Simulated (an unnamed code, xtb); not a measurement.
# Relative energy of two structures of CH6FInOSi

We compare I, a singlet given by its coordinates, with II, `[CH3][InH][O][SiH2]F`, a singlet. Both are isolated molecules in the gas phase, relaxed with PBE0-D3(BJ)/def2-SVP; the shapes shown needn't be the lowest conformers.

I (Å):

```yaml
atoms:
  - { symbol: C, position_ang: [-0.9516, 1.0468, -1.3748] }
  - { symbol: F, position_ang: [0.2430, -1.0509, 0.1410] }
  - { symbol: In, position_ang: [2.6287, -0.3717, 0.6288] }
  - { symbol: O, position_ang: [1.9071, 0.3000, -1.2050] }
  - { symbol: Si, position_ang: [0.3860, -0.2369, -1.3410] }
  - { symbol: H, position_ang: [-0.9027, 1.6197, -2.3141] }
  - { symbol: H, position_ang: [-0.8347, 1.7526, -0.5385] }
  - { symbol: H, position_ang: [-1.9477, 0.5821, -1.3103] }
  - { symbol: H, position_ang: [0.1749, -1.2898, -2.3729] }
  - { symbol: H, position_ang: [2.4262, 0.8174, 1.8470] }
  - { symbol: H, position_ang: [3.4734, -1.8541, 0.4732] }
```

Close contacts (Å): C1–Si5 1.85, F2–In3 2.53, F2–Si5 1.70, In3–O4 2.08, In3–Si5 2.99, O4–Si5 1.62, C1–H6 1.10, C1–H7 1.10, C1–H8 1.10, In3–H10 1.71, In3–H11 1.71, Si5–H9 1.49.

II (Å):

```yaml
atoms:
  - { symbol: C, position_ang: [-1.1049, 0.2224, -1.3848] }
  - { symbol: F, position_ang: [2.0189, 0.6559, -0.1083] }
  - { symbol: In, position_ang: [-1.1947, -1.0756, 0.3160] }
  - { symbol: O, position_ang: [0.5661, -1.0527, 1.3388] }
  - { symbol: Si, position_ang: [2.0067, -0.3220, 1.2074] }
  - { symbol: H, position_ang: [-0.1039, 0.6736, -1.3976] }
  - { symbol: H, position_ang: [-1.2755, -0.3470, -2.3099] }
  - { symbol: H, position_ang: [-1.8726, 1.0058, -1.3089] }
  - { symbol: H, position_ang: [-2.2609, -2.1457, 1.1246] }
  - { symbol: H, position_ang: [3.1105, -1.3008, 0.9949] }
  - { symbol: H, position_ang: [2.2909, 0.5629, 2.3726] }
```

**Question.** Estimate E(II) − E(I) at the level CCSD(T)/def2-SVP + ΔMP2/def2-TZVPP.

**Answer.** Calculated at CCSD(T)/def2-SVP + ΔMP2/def2-TZVPP: E(II) − E(I) = +0.090 eV, so structure I lies lower.

Level by level:

| level | geometry | E(II) − E(I) (eV) | departure from the last row (eV) | job, with rough time for the two |
| --- | --- | --- | --- | --- |
| PBE0-D3(BJ)/def2-SVP | PBE0-D3(BJ)/def2-SVP | +0.301 | +0.211 | optimisation, 33 s |
| HF/def2-SVP | PBE0-D3(BJ)/def2-SVP | +0.219 | +0.130 | part of the CCSD(T) run |
| MP2/def2-SVP | PBE0-D3(BJ)/def2-SVP | +0.232 | +0.143 | part of the CCSD(T) run |
| CCSD(T)/def2-SVP | PBE0-D3(BJ)/def2-SVP | +0.239 | +0.149 | single point |
| CCSD(T)/def2-SVP + ΔMP2/def2-TZVPP | PBE0-D3(BJ)/def2-SVP | +0.090 |  | single point, 31 s |

None of the levels shown reverses the order. The largest departure from CCSD(T)/def2-SVP + ΔMP2/def2-TZVPP is that of PBE0-D3(BJ)/def2-SVP, 0.211 eV. Levels run at GFN2-xTB geometries aren't shown. The last row adds to CCSD(T) the change of the MP2 difference between the two basis sets, here −0.149 eV, a large step that makes the value less sure.

With harmonic frequencies from PBE0-D3(BJ)/def2-SVP (ideal gas, rigid rotor, one conformer each, 298.15 K, 1 atm): on the last row, ΔE + ΔZPE = +0.128 eV. A mode under 50 cm⁻¹ makes harmonic enthalpies and free energies unreliable, so none is given.

The correlated steps freeze 12 core orbitals; the filled d shell of In is correlated, in a basis made for valence electrons. Atoms past krypton carry core potentials in the def2 sets and no spin–orbit term is included. Codes used: unnamed code; the last row on 2 threads of Intel(R) Xeon(R) 6975P-C (Granite Rapids) on a shared host.

Timing: 12 timed runs behind this (inputs of 11 atoms), on 2 threads of Intel Xeon 6975P-C (Granite Rapids). The machines were shared, and the unnamed code was a development build.
